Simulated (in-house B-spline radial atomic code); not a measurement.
Spin-orbit splittings of orbital energies (j = l + 1/2 less j = l - 1/2) and ratios of mean radii (lower j over upper j) along the 18-electron series, configuration [Ne] 3s2 3p6. Computed with a radial B-spline atomic code at the basis-set limit: Dirac-Hartree-Fock, average of the configuration, finite nuclei.

```
  ion    Z  splitting of 3p (eV)  radius ratio of 3p  splitting of 2p (eV)  radius ratio of 2p
Rn68+   86                735.19             0.91152               2801.02             0.84754
Fr69+   87                778.78             0.90901               2961.98             0.84336
Ra70+   88                824.59             0.90645               3130.94             0.83909
Ac71+   89                872.73             0.90383               3308.32             0.83473
Th72+   90                923.27             0.90114               3494.38             0.83029
Pa73+   91                976.41              0.8984               3689.77             0.82575
 U74+   92               1032.16              0.8956               3894.61             0.82113
Np75+   93               1090.78             0.89272               4109.79              0.8164
Pu76+   94               1152.27             0.88979               4335.31             0.81158
Am77+   95               1216.88             0.88678               4572.09             0.80666
Cm78+   96               1284.77              0.8837               4820.69             0.80163
Bk79+   97               1356.03             0.88055               5081.44              0.7965
Cf80+   98               1430.84             0.87733               5355.04             0.79125
Es81+   99               1509.42             0.87403               5642.22              0.7859
Fm82+  100               1591.93             0.87065               5943.59             0.78043
Md83+  101                1678.6             0.86718               6260.03             0.77485
No84+  102               1769.65             0.86363               6592.27             0.76914
```

Q: With what power of Z does the column «splitting of 3p (eV)» change over this range?

A: A fit of the logarithm of its size against log Z from Z = 86 to 102 has slope 5.15. An unscreened hydrogenic electron would give 4 at low Z; screening and relativity both raise the apparent power.

Run times: 17 timed runs behind this took 0.27 to 0.81 s of wall time each (median 0.39 s), on one thread (processor not recorded).
